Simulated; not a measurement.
Reactions of `OB(F)CF`.

Calculated with an electronic-structure code (gas phase, PBE0-D4/def2-TZVP geometries, no zero-point term in ΔE). CBS: MP2 limit from def2 TZ/QZ plus the TZ coupled-cluster correction, frozen cores. This one scheme is used for every species. Functionals use def2-TZVPP. B3LYP here is the variant with VWN-RPA as its local correlation; programs differ in this. One conformer a species, not always the lowest.

```tsv
reaction	r2SCAN-D4 (kcal/mol)	ωB97X-V (kcal/mol)	B3LYP-D4 (kcal/mol)	ωB97M-V (kcal/mol)	CCSD(T)/CBS(def2) (kcal/mol)
`OB(F)CF` + `[SiH3][SiH3]` → `OB(F)[SiH2][SiH3]` + `CF`	5.3	5.4	5.1	6.3	5.0
`OB(F)CF` + `[SiH3]S` → `OB(F)S[SiH3]` + `CF`	-13.6	-12.8	-13.2	-12.7	-13.3
`OB(F)CF` + CH₃SH → `CSB(O)F` + `CF`	-14.3	-13.3	-13.7	-13.0	-13.8
`OB(F)CF` + CH₃OH → `COCF` + `OBF`	7.1	6.4	6.8	7.3	7.7
`OB(F)CF` + NH₃ → `NB(O)F` + `CF`	-21.2	-20.9	-21.7	-20.9	-21.1
`OB(F)CF` + `CNC` → `CN(C)B(O)F` + `CF`	-22.9	-22.3	-23.3	-22.5	-23.3
`OB(F)CF` + `OC(F)F` → `FCOC(F)F` + `OBF`	13.8	12.8	13.4	13.8	13.8
```

Largest T1 diagnostic: 0.014, for `OB(F)[SiH2][SiH3]`.

Wall times of runs on species here: PBE0-D4/def2-TZVP vibrational analysis (15 runs), 7.5 s to 3 min each. They ran on 2 to 4 threads of various AMD EPYC, Arm Neoverse and Intel Xeon processors (where recorded), plus one NVIDIA H100 GPU for one of the runs. Some shared hosts and GPUs; development build.
